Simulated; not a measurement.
All-electron atom: Am II in [Rn] 5f7 7s1.

Calculated with a radial shooting solver on a logarithmic mesh with Libxc functionals: Dirac Kohn-Sham, PBE, spin-unpolarised, spherical densities, finite nucleus; open shells fill j = l - 1/2 first; Fermi nuclear charge, rms radius 5.9048 fm.

Energy parts (hartree):
| part | energy |
|---|---|
| total | -30495.9344 |
| kinetic | 37959.5071 |
| electron-nucleus | -79257.6295 |
| Hartree | 11310.2416 |
| exchange-correlation | -508.0535 |

Orbitals (lengths in bohr, moments of r in powers of bohr; <r^-3> diverges for s and p1/2):
orbital  occ.  eigenvalue (hartree)      <r>  <r^-3>
1s1/2       2             -4596.704  0.01302       -
2s1/2       2             -869.2641  0.05380       -
2p1/2       2             -840.2104  0.04333       -
2p3/2       4             -675.0548  0.05398   39730
3s1/2       2             -221.8086   0.1402       -
3p1/2       2             -208.3283   0.1314       -
3p3/2       4             -169.9551   0.1505    9995
3d3/2       4             -148.4457   0.1295    1785
3d5/2       6             -140.8006   0.1351    1347
4s1/2       2             -57.67828   0.3039       -
4p1/2       2             -51.49387   0.3015       -
4p3/2       4             -41.32794   0.3387    2685
4d3/2       4             -31.44869   0.3341   452.9
4d5/2       6             -29.59834   0.3451   332.3
4f5/2       6             -16.59545   0.3313   83.71
4f7/2       8             -16.10000   0.3367   78.00
5s1/2       2             -13.09080   0.6272       -
5p1/2       2             -10.62317   0.6497       -
5p3/2       4              -8.12678   0.7294   656.0
5d3/2       4              -4.49806   0.8097   92.70
5d5/2       6              -4.12667   0.8378   66.88
6s1/2       2              -2.07511    1.392       -
6p1/2       2              -1.36218    1.560       -
6p3/2       4              -0.97517    1.821   95.27
5f5/2       6              -0.33167    1.333   7.580
7s1/2       1              -0.33070    3.736       -
5f7/2       1              -0.28958    1.390   6.761

The highest occupied level is 5f7/2 at -7.880 eV. The electron density at the nucleus is 7.882e+06 e/bohr^3. The density falls to 0.001 e/bohr^3 at r = 4.54 bohr.

The calculation behind this needed 0.26 s of wall time on one thread (processor not recorded).
